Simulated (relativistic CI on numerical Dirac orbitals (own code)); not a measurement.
Line list: Electric-dipole lines, Pa44+

Method of calculation: Dirac-Coulomb-Breit CI, orbitals from a KLI potential per configuration, model QED (radiative potential, 1s self-energy scaled to tabulated hydrogen-like ionisation energies), unscaled Slater integrals (own radial code, finite nucleus).

Configurations in the expansion (outside the closed core [Ar] 3d10): 4s²4p⁶4d¹⁰4f, 4s²4p⁶4d⁹4f², 4s²4p⁵4d¹⁰4f², 4s²4p⁶4d¹⁰5s, 4s²4p⁶4d¹⁰5p, 4s4p⁶4d¹⁰4f², 4s²4p⁴4d¹⁰4f³, 4s²4p⁶4d¹⁰5d, 4s²4p⁶4d⁹4f5s, 4s²4p⁶4d⁸4f²5s, 4s²4p⁶4d¹⁰5f, 4s²4p⁶4d⁹5s², 4s²4p⁶4d⁹4f5p, 4p⁶4d¹⁰4f³, 4s²4p⁶4d⁹5s5p, 4s²4p⁶4d¹⁰5g. Levels of other configurations are missing.

```
λ vac (Å)                     Lower                        Upper   A (s⁻¹)  log gf  S velocity/length
   31.567   4s²4p⁶4d¹⁰4f ²F°5/2 [1]     4s²4p⁶4d⁹4f² ²F5/2 [106]  1.07e+13    0.98               0.70
   31.688   4s²4p⁶4d¹⁰4f ²F°5/2 [1]     4s²4p⁶4d⁹4f² ²D3/2 [105]  4.23e+12    0.41               0.69
   31.782   4s²4p⁶4d¹⁰4f ²F°7/2 [2]     4s²4p⁶4d⁹4f² ²D5/2 [109]  9.72e+12    0.95               0.69
   31.809   4s²4p⁶4d¹⁰4f ²F°7/2 [2]     4s²4p⁶4d⁹4f² ²F7/2 [108]  1.03e+13    1.10               0.70
   31.908   4s²4p⁶4d¹⁰4f ²F°5/2 [1]     4s²4p⁶4d⁹4f² ²D3/2 [104]  5.32e+12    0.51               0.69
   32.733   4s²4p⁶4d¹⁰4f ²F°7/2 [2]     4s²4p⁶4d⁹4f² ²G9/2 [107]  6.54e+12    1.02               0.70
   33.431   4s²4p⁶4d¹⁰4f ²F°5/2 [1]      4s²4p⁶4d⁹4f² ²G7/2 [97]  5.53e+12    0.87               0.70
   38.775   4s²4p⁶4d¹⁰4f ²F°5/2 [1]      4s²4p⁶4d⁹4f² ⁴H7/2 [53]  5.02e+11   -0.04               0.67
   39.833  4s²4p⁶4d⁹4f² ⁴K17/2 [36]  4s²4p⁵4d¹⁰4f² ²K°15/2 [139]  1.53e+12    0.76               0.86
   39.843  4s²4p⁶4d⁹4f² ²L17/2 [22]  4s²4p⁵4d¹⁰4f² ⁴I°15/2 [129]  1.52e+12    0.76               0.86
   39.850  4s²4p⁶4d⁹4f² ⁴I13/2 [24]  4s²4p⁵4d¹⁰4f² ⁴H°11/2 [130]  1.17e+12    0.52               0.86
   39.853   4s²4p⁶4d⁹4f² ²K13/2 [6]  4s²4p⁵4d¹⁰4f² ²I°11/2 [114]  1.58e+12    0.66               0.86
   39.876    4s²4p⁶4d⁹4f² ⁴G7/2 [5]   4s²4p⁵4d¹⁰4f² ⁴G°7/2 [113]  6.46e+11    0.09               0.88
   39.897  4s²4p⁶4d⁹4f² ⁴K15/2 [17]  4s²4p⁵4d¹⁰4f² ⁴I°13/2 [123]  1.55e+12    0.71               0.86
   40.001    4s²4p⁶4d⁹4f² ⁴F3/2 [3]   4s²4p⁵4d¹⁰4f² ⁴G°5/2 [112]  7.48e+11    0.03               0.86
   40.037   4s²4p⁶4d⁹4f² ⁴I11/2 [9]   4s²4p⁵4d¹⁰4f² ⁴H°9/2 [117]  1.15e+12    0.44               0.86
   40.049  4s²4p⁶4d⁹4f² ⁴H13/2 [20]  4s²4p⁵4d¹⁰4f² ⁴G°11/2 [125]  1.38e+12    0.60               0.86
   40.161   4s²4p⁶4d⁹4f² ²H9/2 [14]   4s²4p⁵4d¹⁰4f² ²G°7/2 [120]  1.26e+12    0.39               0.87
   40.372  4s²4p⁶4d⁹4f² ⁴H11/2 [18]   4s²4p⁵4d¹⁰4f² ⁴G°9/2 [121]  9.41e+11    0.36               0.87
   40.412    4s²4p⁶4d⁹4f² ⁴H9/2 [7]   4s²4p⁵4d¹⁰4f² ⁴G°7/2 [113]  8.29e+11    0.21               0.86
```

Terms are leading LS components. Brackets give the number of a level in order of energy, since labels repeat. The list gives strong lines, with weight on those to low levels, among the lowest 200 of 1911 levels, so that lines to higher ones, which can be the strongest, are missing. Levels whose partners in the same complex of configurations lie outside the list can be far off, and so can their lines. Rates are taken at the computed energies, electric ones in the length gauge. A velocity-to-length ratio far from 1 marks an uncertain rate.

At this charge energies of transitions that change n are usually good to better than 1 %, and those within a shell (Δn = 0) to a few per cent.

LS names give the leading component of a level, which can be under half, so a name can repeat, a term be missing and a line seem to break the LS rules.

Timing: the calculation behind this took 1.1 s of wall time on one thread (processor not recorded).
